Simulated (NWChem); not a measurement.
```csv
,SMILES,formula,geometry optimised at
A,B(I)(Cl)O,BHOICl,PBE0/def2-SVP
B,[SeH][Se]Br,HSe2Br,PBE0/def2-SVP
C,B(Br)C,CH4BBr,PBE0/def2-SVP
D,OCC1CC1,C4H8O,PBE-D3(BJ)/def2-SVP
```

Task: Rank by vertical ionisation energy (ΔSCF), lowest first, as NWChem gives it at LDA (Slater exchange, VWN5)/def2-SVP; def2 core potentials past Kr. Flexible species stand in one conformer each, which need not be the lowest.

Result: B (8.88 eV), D (9.17 eV), A (9.85 eV), C (10.22 eV)
